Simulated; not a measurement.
The numbers below are computed, except where a source is named.
Neutral californium, configuration [Rn] 5f10 7s2. Level of theory: Dirac Kohn-Sham, BLYP, spin-unpolarised, spherical densities, point nucleus; open shells are shared between the two j in proportion to 2j + 1 (a radial shooting solver on a logarithmic mesh with Libxc functionals).

Normalised radial functions P(r) = r R(r) (large component), r in bohr:

r           6p1/2    7s1/2    5f7/2
0.00218    0.0318   0.0350   0.0000
0.003524   0.0500   0.0402   0.0000
0.00574    0.0798   0.0392   0.0000
0.009277   0.1229   0.0250   0.0001
0.01499    0.1713  -0.0079   0.0007
0.02442    0.1839  -0.0496   0.0040
0.03947    0.0769  -0.0535   0.0189
0.06379   -0.1632   0.0236   0.0752
0.1039    -0.2261   0.0826   0.2309
0.1679     0.1986  -0.0508   0.4551
0.2714     0.2470  -0.0813   0.4207
0.4421    -0.4764   0.1572  -0.2177
0.7145    -0.0109  -0.0520  -0.8928
1.155      0.9421  -0.2425  -0.8708
1.881      0.6657   0.2125  -0.4673
3.04       0.1488   0.5649  -0.1755
4.912      0.0092   0.4114  -0.0483
8.003      0.0001   0.1151  -0.0080
12.93      0.0000   0.0099  -0.0006

6p1/2: eigenvalue -33.948 eV, 4 radial nodes at r = 0.0468, 0.139, 0.322, 0.718 bohr, <r> = 1.46 bohr, 90 % of the charge inside 2.12 bohr. 7s1/2: eigenvalue -3.907 eV, 6 radial nodes at r = 0.0136, 0.0571, 0.147, 0.320, 0.672, 1.57 bohr, <r> = 3.93 bohr, 90 % of the charge inside 5.85 bohr. 5f7/2: eigenvalue -3.006 eV, 1 radial node at r = 0.388 bohr, <r> = 1.24 bohr, 90 % of the charge inside 2.04 bohr.

Timing: the run behind this took 0.3 s of wall time on one thread (processor not recorded).
